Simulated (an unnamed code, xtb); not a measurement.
System: B2O2 (charge 0, triplet). SMILES of the parent species: B(=O)B=O
Coordinates optimised at B3LYP-D3(BJ)/def2-TZVP (unnamed code):
```xyz
4

O     -1.8211    -0.2597     0.0101
B     -0.8245     0.4771    -0.5134
B      0.7206     0.0690     0.0254
O      1.8860    -0.0817     0.2949
```
Charge 0, spin multiplicity 3.

Harmonic wavenumbers from GFN2-xTB (xtb, at its own minimum), cm⁻¹: 120, 227, 336, 427, 1787, 1863.

Problem. Give the harmonic wavenumbers at B3LYP-D3(BJ)/def2-TZVP (unnamed code, finite differences of forces, unscaled).

Solution. 150, 285, 387, 670, 1303, 1956 cm⁻¹. Zero-point energy 6.8 kcal/mol.

Problem. From these and the geometry, give the ideal-gas thermochemistry at 298.15 K and 1 atm (rigid rotor, harmonic oscillator).

Solution. Point group Cs, rotational symmetry number 1. Rotational constants 78.44, 4.062, 3.862 GHz. S(trans) 37.86, S(rot) 23.08, S(vib) 5.55, S(elec, spin only) 2.18, S 68.7 cal/(mol K). H(298) - H(0) 3.34 kcal/mol; G - E(el) -10.3 kcal/mol.
